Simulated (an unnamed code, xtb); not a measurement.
One start relaxed at several levels (xtb for GFN2-xTB, else the unnamed code in def2-TZVP; the unnamed code runs restricted): CH4Cl2Si2, drawn as Cl[C@@H]1[SiH2][Si@@H]1Cl.

```xyz
9

C     -0.9676    -0.2653    -0.0506
Si     0.6198    -0.7567     0.7506
Si     0.3052     0.7087    -0.9722
Cl     0.6484     2.6639    -0.3006
Cl    -1.9826     0.7405     1.0094
H     -1.4708    -1.0620    -0.6359
H      0.8463    -0.1213     2.0574
H      1.0841    -2.0910     0.3434
H      0.9172     0.1833    -2.2016
```
Charge 0, spin multiplicity 1.

Bonds are judged by distance (1.2 times the sum of covalent radii, 1.32 for bridging hydrogen, 1.5 where pieces are held stiffly; atoms across a flat four-ring of two O, N, S or halogen bridges, and doubly bridged s-block atoms, are not joined).

```json
[
 {"level": "GFN2-xTB", "first stationary point": "minimum", "lowering from it (kcal/mol)": "0.0", "final structure": "same bonds", "point group": "C1", "Cl–Si bonds (Å)": "2.014", "C–Cl bonds (Å)": "1.783", "C–Si bonds (Å)": "1.942 to 1.948", "lowest mode (cm⁻¹)": "69", "rough cost (core-s, shared machine)": "-"},
 {"level": "PBE", "first stationary point": "minimum", "lowering from it (kcal/mol)": "0.0", "final structure": "same bonds", "point group": "C1", "Cl–Si bonds (Å)": "2.058", "C–Cl bonds (Å)": "1.778", "C–Si bonds (Å)": "1.903 to 1.920", "lowest mode (cm⁻¹)": "63", "rough cost (core-s, shared machine)": "400"},
 {"level": "PBE0", "first stationary point": "minimum", "lowering from it (kcal/mol)": "0.0", "final structure": "same bonds", "point group": "C1", "Cl–Si bonds (Å)": "?", "C–Cl bonds (Å)": "?", "C–Si bonds (Å)": "?", "lowest mode (cm⁻¹)": "66", "rough cost (core-s, shared machine)": "700"}
]
```

Question: Estimate the withheld PBE0 entries.

Answer: 
- PBE0, Cl–Si bonds (Å): 2.042
- PBE0, C–Cl bonds (Å): 1.760
- PBE0, C–Si bonds (Å): 1.891 to 1.909

GFN2-xTB: Another start of this set ends 44.3 kcal/mol lower at this level (Cl/[SiH]=C\[SiH2]Cl; C1).
PBE: Another start of this set ends 36.1 kcal/mol lower at this level ([SiH2]=C[SiH](Cl)Cl; Cs).
PBE0: Another start of this set ends 37.2 kcal/mol lower at this level ([SiH2]=C[SiH](Cl)Cl; Cs).
